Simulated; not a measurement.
All-electron atom: Lr50+ in [Kr] 4d10 4f7 (the NIST ground configuration). Calculated with a radial shooting solver on a logarithmic mesh with Libxc functionals: Dirac Kohn-Sham, BP86, spin-unpolarised, spherical densities, point nucleus; open shells are shared between the two j in proportion to 2j + 1.

Unscreened Slater integrals over Kohn-Sham orbitals (hartree). Large and small components are both included.

integral           value
F0(4f7/2,4f7/2)   3.4385
F2(4f7/2,4f7/2)   1.8451
F4(4f7/2,4f7/2)   1.2103
F6(4f7/2,4f7/2)  0.88767
F0(4f7/2,4f5/2)   3.4647
F2(4f7/2,4f5/2)   1.8543
F4(4f7/2,4f5/2)   1.2153
G2(4f7/2,4f5/2)   1.8268
G4(4f7/2,4f5/2)   1.1980
G6(4f7/2,4f5/2)  0.87851
F0(4f7/2,4d5/2)   3.2532
F2(4f7/2,4d5/2)   1.6141
F4(4f7/2,4d5/2)   1.0457
G1(4f7/2,4d5/2)   1.6122
G3(4f7/2,4d5/2)   1.1247
G5(4f7/2,4d5/2)  0.83003
F0(4f7/2,4d3/2)   3.3119
F2(4f7/2,4d3/2)   1.6551
G3(4f7/2,4d3/2)   1.1695
G5(4f7/2,4d3/2)  0.85912
F0(4f5/2,4f5/2)   3.4919
F2(4f5/2,4f5/2)   1.8648
F4(4f5/2,4f5/2)   1.2212
F0(4f5/2,4d5/2)   3.2750
F2(4f5/2,4d5/2)   1.6123
F4(4f5/2,4d5/2)   1.0404
G1(4f5/2,4d5/2)   1.5863
G3(4f5/2,4d5/2)   1.1072
G5(4f5/2,4d5/2)  0.81721
F0(4f5/2,4d3/2)   3.3351
F2(4f5/2,4d3/2)   1.6550
G1(4f5/2,4d3/2)   1.6952
G3(4f5/2,4d3/2)   1.1709
F0(4d5/2,4d5/2)   3.1521
F2(4d5/2,4d5/2)   1.6006
F4(4d5/2,4d5/2)   1.0882
F0(4d5/2,4d3/2)   3.2026
F2(4d5/2,4d3/2)   1.6192
G2(4d5/2,4d3/2)   1.6009
G4(4d5/2,4d3/2)   1.0892
F0(4d3/2,4d3/2)   3.2569
F2(4d3/2,4d3/2)   1.6443

Time and hardware: the calculation behind this took 0.17 s (wall time) on one thread (processor not recorded).
